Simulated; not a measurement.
Reactions of CH$_{3}$BrSi (`C[Si]Br`).

Computed with an electronic-structure code on PBE0-D4/def2-TZVP structures; ΔE is electronic, products minus reactants. CBS: MP2 limit from def2 TZ/QZ plus the TZ coupled-cluster correction, frozen cores. This one scheme is used for every species. Functionals use def2-TZVPP. Open shells (•) are unrestricted, without spin–orbit coupling. For Br outer-core shells are correlated without core-valence functions, which leaves a few kJ/mol of doubt a bond. Scalar relativity is left out up to krypton. Each species was taken in one conformer, which may not be the lowest.

```json
{"reaction": "`C[Si]Br` + H₂S → `C[Si]S` + HBr", "CCSD(T)/CBS(def2) (kJ/mol)": "20"}
{"reaction": "`C[Si]Br` → `[CH2]` (triplet) + `[SiH]Br`", "CCSD(T)/CBS(def2) (kJ/mol)": "?"}
{"reaction": "`C[Si]Br` + NH₃ → `C[Si]N` + HBr", "CCSD(T)/CBS(def2) (kJ/mol)": "24"}
{"reaction": "`C[Si]Br` + `N[SiH2]O[SiH3]` → `C[SiH](N)O[SiH3]` + `[SiH]Br`", "CCSD(T)/CBS(def2) (kJ/mol)": "2"}
{"reaction": "`C[Si]Br` + H₂S → `S[Si]Br` + CH₄", "CCSD(T)/CBS(def2) (kJ/mol)": "-118"}
{"reaction": "`C[Si]Br` + `O[SiH3]` → `[SiH3]O[Si]Br` + CH₄", "CCSD(T)/CBS(def2) (kJ/mol)": "-171"}
{"reaction": "`C[Si]Br` + `CNC` → `C[Si]N(C)C` + HBr", "CCSD(T)/CBS(def2) (kJ/mol)": "14"}
{"reaction": "`C[Si]Br` + H₂ → `[SiH]Br` + CH₄", "CCSD(T)/CBS(def2) (kJ/mol)": "?"}
{"reaction": "`C[Si]Br` → `[CH3]`• + `[Si]Br`•", "CCSD(T)/CBS(def2) (kJ/mol)": "?"}
{"reaction": "`C[Si]Br` + HCl → `C[Si]Cl` + HBr", "CCSD(T)/CBS(def2) (kJ/mol)": "2"}
```

(1) Fill in the missing values. (Best estimate.)

Largest T1 diagnostic: 0.014, for `[Si]Br`•.

## Answers

(1) Computed: `C[Si]Br` → `[CH2]` (triplet) + `[SiH]Br`: +488.5 kJ/mol; `C[Si]Br` + H₂ → `[SiH]Br` + CH₄: -14.6 kJ/mol; `C[Si]Br` → `[CH3]`• + `[Si]Br`•: +319.9 kJ/mol.

Wall times of runs on species here (2 to 14 atoms): PBE0-D4/def2-TZVPP single point (21 runs), 0.05 to 4.4 s each on 2 to 4 threads, plus one NVIDIA H100 GPU for one of the runs; PBE0-D4/def2-TZVP vibrational analysis (20 runs), 0.15 s to 3.1 min each on 2 to 4 threads. They ran on various AMD EPYC, Arm Neoverse and Intel Xeon processors (where recorded). Some hosts and some GPUs were shared with other jobs. The program was a development build.
